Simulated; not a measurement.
Spin states of [F3Si]+, started from a rough xTB geometry. Each multiplicity (1, 3) was relaxed separately from this start (or a copy with other small noise):

```xyz
4

F      1.5347     0.0082     0.0302
Si     0.0010    -0.0421     0.0073
F     -0.7523     1.3273    -0.0130
F     -0.7833    -1.2934    -0.0246
```

Charge 1. Energies are electronic, without zero-point terms. Only these multiplicities were tried. The multiplicity alone is fixed; the spatial state is the one that the search reached.

Task: Which multiplicity is lowest with PBE/def2-TZVP (unrestricted), and by how much?

Result: Singlet < triplet. The singlet lies lowest; the triplet follows 112.9 kcal/mol above it.

| state | ΔE (kcal/mol) | <S²> | point group | bonding | Hessian |
|---|---|---|---|---|---|
| singlet | 0.0 | 0.00 | D3h | same bonds | minimum |
| triplet | 112.9 | 2.00 | Cs | same bonds | minimum |

- singlet: Distances (Å): F1–Si2 1.536, Si2–F3 1.536, Si2–F4 1.536; angles (°): F1–Si2–F3 120.0, F1–Si2–F4 120.0, F3–Si2–F4 120.0.
- triplet: Bonds (Å): F1–Si2 1.693, Si2–F3 1.564, Si2–F4 1.693; angles (°): F1–Si2–F3 111.3, F1–Si2–F4 75.9, F3–Si2–F4 111.2.
